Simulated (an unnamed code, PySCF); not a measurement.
Molecule: H3O, charge 0, multiplicity 2. 
Geometry from a B3LYP-D3(BJ)/def2-TZVP (unnamed code) optimisation:
SMILES: O.[H]
```xyz
4

O      0.2540     0.2696     0.0104
H     -0.6053    -0.1667    -0.0041
H      0.8995    -0.4438    -0.0240
H     -2.3263    -1.5462    -0.0550
```
Charge 0, spin multiplicity 2.

Dipole moments at this geometry, in debye (magnitudes).

```json
[
 {"level": "SVWN5/def2-TZVPD", "program": "unnamed code", "dipole (D)": "1.96"},
 {"level": "BLYP/def2-TZVPD", "program": "unnamed code", "dipole (D)": "1.88"},
 {"level": "BHLYP/def2-TZVPD", "program": "unnamed code", "dipole (D)": "(withheld)"},
 {"level": "M06-2X/def2-TZVPD", "program": "PySCF", "dipole (D)": "1.96"},
 {"level": "CAM-B3LYP/def2-TZVPD", "program": "unnamed code", "dipole (D)": "1.97"},
 {"level": "CCSD(T)/aug-cc-pVDZ", "program": "unnamed code", "dipole (D)": "(withheld)"}
]
```

Task: Complete the blanks.

Result: 
- BHLYP/def2-TZVPD, dipole (D): 1.99
- CCSD(T)/aug-cc-pVDZ, dipole (D): 1.91
